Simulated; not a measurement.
The same atomization along the group B, Ga, In.

Gas-phase electronic energies from the program, PBE0-D4/def2-TZVP geometries. CCSD(T)/CBS is the MP2 limit (def2-TZVPP, def2-QZVPP) plus CCSD(T) − MP2 in def2-TZVPP, frozen cores. This one scheme is used for every species, atoms too. DFT in def2-TZVPP. Open shells (•) are unrestricted, without spin–orbit coupling. Spin–orbit coupling would lower the free atoms: a little for B, C, O; clearly for Ga; strongly for In. Elements past krypton have def2 core potentials. For Ga, In outer-core shells are correlated without core-valence functions, so the limit isn't a true one: a few kJ/mol of doubt a bond, and 10 to 20 or more in all where bonds break to atoms. Scalar relativity is left out up to krypton. Close contacts that the SMILES don't draw, and that count in the energies: O···B 1.75 Å in `BC(C)=O`.

```
                                 reaction  CCSD(T)/def2-SVP (kcal/mol)  PBE-D4 (kcal/mol)  CCSD/CBS(def2) (kcal/mol)  CCSD(T)/CBS(def2) (kcal/mol)
        `BC(C)=O` → 2 C• + 5 H• + B• + O•                        811.8              873.8                      830.7                         844.5
`C[C](=O)[GaH2]` → 2 C• + 5 H• + Ga• + O•                        724.0              776.6                      745.6                         758.6
`C[C](=O)[InH2]` → 2 C• + 5 H• + In• + O•                        696.8              751.8                      720.3                         733.5
```

Largest T1 diagnostic: 0.018, for `C[C](=O)[InH2]`.

For atomizations the MP2-based limit and the directly extrapolated one differ by several kJ/mol either way, and by 10 to 25 for some Ge, Se and Sn compounds, so smaller differences from it don't rank the levels.

Wall-clock times of runs on species here (9 atoms): PBE-D4/def2-TZVPP single point (3 runs), 1.9 to 6 s each; PBE0-D4/def2-TZVPP single point (3 runs), 2 to 7 s each; CCSD(T)/def2-SVP single point (3 runs), 1.9 to 14 s each; PBE0-D4/def2-TZVP relaxation (3 runs), 23 s to 4.1 min each; CCSD(T)/def2-TZVPP single point (3 runs), 43 s to 5.3 min each; PBE0-D4/def2-TZVP vibrational analysis (3 runs), 78 s to 5.1 min each. They ran on 2 threads of Arm Neoverse N1 or Arm Neoverse V2. The hosts were shared, so the times are rough. The program was a development build.
